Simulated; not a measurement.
All-electron atom: No XXIII in [Hg] (the NIST ground configuration). Calculated with a radial shooting solver on a logarithmic mesh with Libxc functionals: Dirac Kohn-Sham, LB94 model potential, spin-unpolarised, spherical densities, finite nucleus; Fermi nuclear charge, rms radius 5.9 fm (estimated from 0.836 A^(1/3) + 0.57 fm).

Normalised radial functions P(r) = r R(r) (large component), r in bohr:

r           5d3/2    5d5/2
0.001967   0.0007   0.0002
0.002254   0.0009   0.0003
0.002582   0.0012   0.0004
0.002958   0.0016   0.0006
0.003417   0.0022   0.0009
0.003914   0.0030   0.0014
0.004485   0.0041   0.0020
0.005138   0.0056   0.0029
0.005934   0.0078   0.0043
0.006798   0.0107   0.0061
0.007788   0.0146   0.0088
0.008923   0.0199   0.0126
0.01031    0.0276   0.0183
0.01181    0.0374   0.0258
0.01353    0.0506   0.0362
0.0155     0.0680   0.0504
0.0179     0.0923   0.0707
0.0205     0.1221   0.0962
0.02349    0.1598   0.1294
0.02691    0.2064   0.1714
0.03108    0.2662   0.2266
0.03561    0.3319   0.2890
0.0408     0.4046   0.3602
0.04674    0.4799   0.4365
0.05398    0.5542   0.5160
0.06185    0.6081   0.5795
0.07085    0.6319   0.6182
0.08118    0.6100   0.6162
0.09375    0.5208   0.5520
0.1074     0.3640   0.4201
0.1231     0.1381   0.2157
0.141     -0.1398  -0.0487
0.1628    -0.4504  -0.3595
0.1865    -0.7036  -0.6300
0.2137    -0.8560  -0.8164
0.2448    -0.8541  -0.8611
0.2828    -0.6517  -0.7125
0.324     -0.2819  -0.3861
0.3712     0.2051   0.0756
0.4252     0.7171   0.5873
0.4911     1.1704   1.0676
0.5626     1.4260   1.3667
0.6446     1.4739   1.4628
0.7385     1.3296   1.3589
0.8529     1.0370   1.0904
0.9771     0.7169   0.7738
1.119      0.4310   0.4778
1.283      0.2221   0.2532
1.481      0.0912   0.1072
1.697      0.0321   0.0390
1.944      0.0091   0.0114
2.228      0.0020   0.0026
2.572      0.0003   0.0004
2.947      0.0000   0.0000

5d3/2: eigenvalue -665.72 eV, 2 radial nodes at r = 0.132, 0.351 bohr, <r> = 0.649 bohr, 90 % of the charge inside 0.926 bohr. 5d5/2: eigenvalue -646.06 eV, 2 radial nodes at r = 0.138, 0.364 bohr, <r> = 0.669 bohr, 90 % of the charge inside 0.953 bohr.

The run behind this took 0.16 s (wall time) on one thread (processor not recorded).
